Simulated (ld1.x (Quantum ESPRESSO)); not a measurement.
## Pseudopotential generation for Pu: TM, BP86, scalar-relativistic.

* Element: Pu
* Generator: ld1.x (Quantum ESPRESSO) 7.5
* Type: norm-conserving Troullier–Martins (Kleinman–Bylander form)
* Functional: BP86
* Relativity: scalar-relativistic
* Frozen core: [Rn]
* Valence charge: 8
* Reference configuration: 5f6 6d0 7s2 7p0
* Partial waves: 7s (bound): rc 2.65 bohr; 7p (bound, empty): rc 2.15 bohr; 6d (bound, empty): rc 4.20 bohr; 5f (bound): rc 1.55 bohr
* Local potential: all-electron potential smoothed inside 1.65 bohr (lloc = -1)
* Core correction: Bessel-smoothed model core inside 1.25 bohr

All-electron outer shells of the reference configuration (BP86, scalar-relativistic, ld1.x):

| shell | level (eV) | outermost node (bohr) | outermost maximum (bohr) |
| --- | --- | --- | --- |
| 6s | -49.14 | 0.75 | 1.29 |
| 6p | -22.49 | 0.85 | 1.56 |
| 7s | -4.01 | 1.69 | 3.47 |
| 5f | -2.08 | 0.42 | 0.99 |
| 6d | -1.46 | 1.03 | 2.48 |
| 7p | -1.04 | 2.18 | 5.11 |

Question: Estimate the cutoffs (Ry, on a coarse ladder) from which the occupation-weighted sum of valence levels, in a spherical-Bessel basis at the reference potential, stays within 10 and 1 mRy of its value at 400 Ry.

Answer: 110 Ry and 140 Ry.

Question: What does a ghost test show?

Answer: Ghost states, extra bound levels that the all-electron valence spectrum of the same l lacks: s at -125.1 eV, p at -102.3 eV, p at -11.0 eV, s at -7.0 eV. A true bound ghost makes a file unfit for plane-wave use. The logarithmic derivative shows an extra or strongly shifted pseudo pole above the reference energy (p near 1.49 Ry).

Question: Which valence shell sets the plane-wave cutoff?

Answer: 5f: its level needs 110 Ry to come within 1 mRy, against 12 Ry for 7s.

Its largest configuration-test error is -3733 meV (5f4 6d0 7s0 7p0), which is poor. 2 of 7 tests not solved or not reliable.

Timing: the run behind this took 2.5 s of wall time on one thread (processor not recorded).
